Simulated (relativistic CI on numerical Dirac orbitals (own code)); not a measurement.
## Level scheme of Ts40+

Computed by Dirac-Coulomb-Breit CI, orbitals from a KLI potential per configuration, a model potential for QED, unscaled Slater integrals (own radial code, finite nucleus).

CI space (outside the closed core [Kr] 4d10): 4f14.5s2.5p6.5d9, 4f14.5s2.5p6.5d8.5f, 4f14.5s2.5p5.5d10, 4f14.5s2.5p6.5d8.6s, 4f14.5s2.5p6.5d8.5g, 4f14.5s2.5p5.5d9.5f, 4f14.5s.5p6.5d10, 4f14.5s2.5p6.5d7.5f.6s, 4f14.5s2.5p6.5d8.6p, 4f14.5s2.5p5.5d9.5g, 4f14.5s.5p6.5d9.5f, 4f14.5s2.5p6.5d7.6s.6p, 4f14.5s2.5p6.5d7.5f.5g, 4f14.5s2.5p5.5d9.6s, 4f14.5s2.5p6.5d8.6f, 4f14.5s2.5p6.5d8.7p, 4f13.5s2.5p6.5d10, 4f14.5p6.5d10.5f, 4f14.5p6.5d10.6p, 4f14.5s2.5p6.5d7.6s2, 4f14.5s2.5p6.5d6.5f.6s2, 4f14.5s2.5p6.5d6.5g.6s2, 4f14.5s2.5p5.5d7.5f.6s2, 4f14.5p6.5d10.6s, 4f14.5p5.5d10.5f.6s, 4f14.5p6.5d10.5g, 4f14.5p5.5d10.5f.5g, 4f14.5p6.5d9.6s2, 4f14.5p6.5d8.5f.6s2, 4f14.5p5.5d10.6s2, 4f14.5p6.5d8.5g.6s2, 4f14.5p5.5d9.5f.6s2. Double excitations out of closed p, d and f shells are left out; levels of such configurations are missing from the list, as are those of other unlisted configurations, and high levels can miss mixing partners.

The lowest level is 4f14.5s2.5p6.5d9 2D_5/2, with 100 % of that term; Hund's rules for 4f14.5s2.5p6.5d9 give 2D with J = 5/2, in agreement.

| No. | Configuration | Term | J | E (cm⁻¹) | % | Landé g | jj configuration (%) |
| --- | --- | --- | --- | --- | --- | --- | --- |
| 1 | 4f14.5s2.5p6.5d9 | 2D | 5/2 | 0 | 100 | 1.196 | 5d5/2^5 (100) |
| 2 | 4f14.5s2.5p6.5d9 | 2D | 3/2 | 399065 | 100 | 0.794 | 5d3/2^3 5d5/2^6 (100) |
| 3 | 5d8(3F).5f | 4D° | 5/2 | 1774064 | 27 | 1.147 | 5d5/2^4 5f5/2 (99) |
| 4 | 5d8(3F).5f | 4P° | 3/2 | 1780526 | 33 | 1.473 | 5d5/2^4 5f5/2 (94) |
| 5 | 5d8(3F).5f | 4F° | 7/2 | 1789367 | 40 | 1.158 | 5d5/2^4 5f5/2 (94) |
| 6 | 5d8(3F).5f | 2I° | 13/2 | 1806726 | 44 | 1.069 | 5d5/2^4 5f5/2 (99) |
| 7 | 5d8(3F).5f | 4G° | 9/2 | 1811672 | 34 | 1.108 | 5d5/2^4 5f5/2 (97) |
| 8 | 5d8(1D).5f | 2F° | 5/2 | 1813340 | 38 | 1.093 | 5d5/2^4 5f5/2 (94) |
| 9 | 5d8(3F).5f | 4H° | 11/2 | 1821623 | 37 | 1.098 | 5d5/2^4 5f5/2 (97) |
| 10 | 5d8(1D).5f | 2G° | 7/2 | 1836046 | 34 | 1.070 | 5d5/2^4 5f5/2 (96) |
| 11 | 5d8(1D).5f | 2D° | 3/2 | 1837668 | 46 | 0.927 | 5d5/2^4 5f5/2 (97) |
| 12 | 5d8(1D).5f | 2H° | 9/2 | 1852180 | 37 | 1.029 | 5d5/2^4 5f5/2 (98) |
| 13 | 5d8(1D).5f | 2P° | 1/2 | 1855688 | 49 | 0.410 | 5d5/2^4 5f5/2 (99) |
| 14 | 4f14.5s2.5p5.5d10 | 2P° | 3/2 | 1875759 | 52 | 1.227 | 5p3/2^3 (52) |
| 15 | 5d8(3F).5f | 4I° | 15/2 | 1894823 | 83 | 1.173 | 5d5/2^4 5f7/2 (100) |
| 16 | 5d8(3F).5f | 2P° | 1/2 | 1897447 | 47 | 1.299 | 5d5/2^4 5f7/2 (99) |
| 17 | 5d8(3F).5f | 2G° | 9/2 | 1900592 | 53 | 1.156 | 5d5/2^4 5f7/2 (97) |
| 18 | 5d8(1S).5f | 2F° | 5/2 | 1903979 | 51 | 0.906 | 5d5/2^4 5f5/2 (92) |
| 19 | 5d8(3F).5f | 4H° | 13/2 | 1909354 | 68 | 1.175 | 5d5/2^4 5f7/2 (99) |
| 20 | 5d8(3F).5f | 2F° | 7/2 | 1922862 | 49 | 1.144 | 5d5/2^4 5f7/2 (96) |
| 21 | 5d8(1D).5f | 2H° | 11/2 | 1927880 | 47 | 1.157 | 5d5/2^4 5f7/2 (97) |
| 22 | 5d8(1D).5f | 2G° | 9/2 | 1953368 | 46 | 1.157 | 5d5/2^4 5f7/2 (98) |
| 23 | 5d8(3F).5f | 4G° | 11/2 | 1968884 | 50 | 1.163 | 5d5/2^4 5f7/2 (99) |
| 24 | 5d8(1D).5f | 2D° | 5/2 | 1970351 | 47 | 1.108 | 5d5/2^4 5f7/2 (92) |
| 25 | 5d8(1D).5f | 2P° | 3/2 | 1983575 | 38 | 1.151 | 5d5/2^4 5f7/2 (94) |
| 26 | 5d8(1S).5f | 2F° | 7/2 | 2018446 | 52 | 1.150 | 5d5/2^4 5f7/2 (98) |
| 27 | 4f14.5s2.5p6.5d8.5f | 2D° | 3/2 | 2019241 | 22 | 1.350 | 5d5/2^4 5f7/2 (45) |
| 28 | 5d8(1G).5f | 2F° | 5/2 | 2031025 | 27 | 1.134 | 5d5/2^4 5f7/2 (71) |
| 29 | 4f14.5s2.5p6.5d8.5f | 2G° | 7/2 | 2032271 | 25 | 1.087 | 5d5/2^4 5f7/2 (67) |
| 30 | 5d8(3P).5f | 4F° | 3/2 | 2157674 | 75 | 0.550 | 5d3/2^3 5d5/2^5 5f5/2 (98) |
| 31 | 5d8(3F).5f | 4D° | 1/2 | 2177012 | 44 | 1.242 | 5d3/2^3 5d5/2^5 5f5/2 (97) |
| 32 | 5d8(3P).5f | 4F° | 5/2 | 2181566 | 36 | 0.866 | 5d3/2^3 5d5/2^5 5f5/2 (95) |
| 33 | 5d8(3F).5f | 4I° | 11/2 | 2194239 | 62 | 0.969 | 5d3/2^3 5d5/2^5 5f5/2 (99) |
| 34 | 5d8(3F).5f | 4D° | 3/2 | 2194770 | 33 | 1.035 | 5d3/2^3 5d5/2^5 5f5/2 (96) |
| 35 | 5d8(3F).5f | 4H° | 9/2 | 2197421 | 47 | 1.003 | 5d3/2^3 5d5/2^5 5f5/2 (98) |
| 36 | 5d8(3F).5f | 4H° | 7/2 | 2200785 | 35 | 0.906 | 5d3/2^3 5d5/2^5 5f5/2 (98) |
| 37 | 5d8(1G).5f | 2K° | 13/2 | 2213267 | 77 | 0.964 | 5d3/2^3 5d5/2^5 5f5/2 (99) |
| 38 | 5d8(3P).5f | 2G° | 9/2 | 2220751 | 31 | 0.990 | 5d3/2^3 5d5/2^5 5f5/2 (98) |
| 39 | 5d8(1G).5f | 2D° | 5/2 | 2224548 | 34 | 1.047 | 5d3/2^3 5d5/2^5 5f5/2 (97) |
| 40 | 5d8(3P).5f | 4D° | 1/2 | 2232878 | 59 | 0.650 | 5d3/2^3 5d5/2^5 5f5/2 (93) |
| 41 | 5d8(1G).5f | 2F° | 7/2 | 2236781 | 44 | 1.065 | 5d3/2^3 5d5/2^5 5f5/2 (96) |
| 42 | 5d8(3P).5f | 4D° | 3/2 | 2255450 | 51 | 0.993 | 5d3/2^3 5d5/2^5 5f5/2 (94) |
| 43 | 5d8(3F).6s | 4F | 9/2 | 2259949 | 85 | 1.295 | 5d5/2^4 6s (100) |
| 44 | 5d8(3P).5f | 4G° | 5/2 | 2262141 | 33 | 1.013 | 5d3/2^3 5d5/2^5 5f5/2 (93) |
| 45 | 5d8(1G).5f | 2I° | 11/2 | 2269357 | 68 | 0.977 | 5d3/2^3 5d5/2^5 5f5/2 (97) |

Energies count from the lowest computed level; ° marks odd parity. Percentages are summed over parent terms; the parents shown are those of the largest component, closed shells are left out there. Filled j subshells are mostly left out of the jj labels.

The mean weight of the leading LS term, summed over parents, in these 45 levels is 49 %, and that of the leading jj configuration (from the same eigenvectors) 94 %, so jj coupling describes them better and the LS labels are nominal.

At this charge energies of transitions that change n are usually good to better than 1 %, and those within a shell (Δn = 0) to a few per cent.

LS names give the leading component of a level, which can be under half, so a name can repeat, a term be missing and a line seem to break the LS rules.

The run behind this took 10 s of wall time on one thread of Arm Neoverse V2. The host was shared with other jobs, which can slow a run.
